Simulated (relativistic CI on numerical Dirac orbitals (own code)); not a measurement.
One change at a time: Cm⁵¹⁺

Base calculation: Dirac-Coulomb-Breit CI, separate exchange-only KLI orbitals for each configuration, model QED (radiative potential, 1s self-energy scaled to tabulated hydrogen-like ionisation energies), unscaled Slater integrals.

CI space (outside the closed core [Ar] 3d10): 4s2 4p6 4d9, 4s2 4p6 4d8 4f, 4s2 4p5 4d10, 4s2 4p5 4d9 4f, 4s 4p6 4d10, 4s 4p6 4d9 4f, 4s2 4p6 4d8 5s, 4s2 4p6 4d7 4f 5s, 4s2 4p6 4d8 5p, 4s2 4p5 4d9 5s, 4s2 4p6 4d8 5f, 4s2 4p6 4d7 5s 5p, 4p6 4d10 4f, 4s2 4p5 4d9 5d, 4s 4p6 4d9 5s, 4s2 4p6 4d8 6p, 4p6 4d10 5p, 4p6 4d9 4f2, 4p6 4d8 4f3, 4p5 4d10 4f2, 4p5 4d9 4f3, 4p6 4d8 4f2 5s, 4p6 4d10 5s, 4p5 4d10 4f 5s, 4p6 4d9 5s2, 4p6 4d8 4f 5s2, 4p5 4d10 5s2, 4p5 4d9 4f 5s2. Double excitations out of closed p, d and f shells are left out; levels of such configurations are missing from the list, as are those of other unlisted configurations, and high levels can miss mixing partners. These lack a partner that the ground configuration has and come out too high: 4s2 4p6 4d8 5p, 4s2 4p5 4d9 5s, 4s2 4p6 4d8 5f, 4s2 4p5 4d9 5d, 4s2 4p6 4d8 6p.

Variants: (1) QED terms removed; (2) one mean potential for all configurations. Shifts of the energy above 4s2 4p6 4d9 2D_5/2, in eV, for the lowest level and the first level of each name with at least 55 % of one term (blank where a level changes its place among those of its configuration and J or its character, or is not in the variant):

```
                  Level     Base    Δ(1)    Δ(2)
     4s2 4p6 4d9 2D_5/2    0.000   0.000   0.000
     4s2 4p6 4d9 2D_3/2   68.619  -0.149  +0.005
4s2 4p6 4d8 4f 4I°_15/2  320.897  +0.059  -0.216
4s2 4p6 4d8 4f 4H°_13/2  324.186  +0.059  -0.215
 4s2 4p6 4d8 4f 4F°_3/2  363.487  -0.018  -0.218
4s2 4p6 4d8 4f 4I°_11/2  370.615  -0.020  -0.219
4s2 4p6 4d8 4f 2K°_13/2  373.999  -0.020  -0.217
4s2 4p6 4d8 4f 2I°_11/2  386.464  -0.021  -0.216
4s2 4p6 4d8 4f 4I°_13/2  389.633  -0.086  -0.223
4s2 4p6 4d8 4f 2K°_15/2  393.426  -0.087  -0.222
```

At this charge energies of transitions that change n are usually good to better than 1 %, and those within a shell (Δn = 0) to a few per cent.

Ionisation energy from the two ground configurations alone: base 3049.06 eV. The NIST ASD value (theoretical) is 3050 eV.

LS names give the leading component of a level, which can be under half, so a name can repeat, a term be missing and a line seem to break the LS rules.

Timing: 3 timed runs behind this took 5.3 to 6.2 s of wall time each, on one thread of Intel Xeon 6975P-C (Granite Rapids). The hosts were shared with other jobs.
